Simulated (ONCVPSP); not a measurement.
**Transferability test, ONCV potential for Np (Z = 93)**

neptunium (Np), optimised norm-conserving Vanderbilt (ONCV), made with ONCVPSP 4.0.1 (PBE, scalar-relativistic). Core [Xe] 4f14 5d10, reference 5f4 6s2 6p6 6d1.5 7s1.5. Waves: 6s+7s: rc 2.05 bohr, ncon 3, nbas 6, qcut 5.3 1/bohr, 2 projectors; 6p: rc 2.00 bohr, ncon 4, nbas 9, qcut 3.6 1/bohr, 1 projector; 6d: rc 2.65 bohr, ncon 4, nbas 9, qcut 3.8 1/bohr, 3 projectors, debl 2 Ha; 5f: rc 1.30 bohr, ncon 3, nbas 6, qcut 9.2 1/bohr, 2 projectors, debl 3.4 Ha. Local part: polynomial inside 1.20 bohr (lpopt 5, dvloc0 1 Ha). Core correction: Teter function, fcfact 5.25, rcfact 1.15.

Energies are relative to the spin-unpolarised reference configuration 5f4 6s2 6p6 6d1.5 7s1.5; without spin polarisation the order of configurations can differ from experiment.

Problem. Give the all-electron excitation energy and the error of the potential for: 5f4 6s2 6p6 6d1 7s2; 5f4 6s2 6p6 6d1 7s1; 5f4 6s2 6p6 6d1 7s0; 5f5 6s2 6p6 6d0 7s1.

Solution.

```
valence configuration  charge  ΔE all-electron (eV)  error AE − PS (meV)
  5f4 6s2 6p6 6d1 7s2       0                -1.037                 -0.3
  5f4 6s2 6p6 6d1 7s1      +1                 5.780                 -3.1
  5f4 6s2 6p6 6d1 7s0      +2                18.034                 -8.2
  5f5 6s2 6p6 6d0 7s1      +1                 4.249                 -121
```

Note: ghosts flagged at negative energy: s at -174.9 eV, p at -69.9 eV; GHOST(+) flagged for d at 165.9 eV. A true bound ghost makes a file unfit for plane-wave use.

Timing: the ONCVPSP run behind this took 7.3 s of wall time on one thread (processor not recorded).
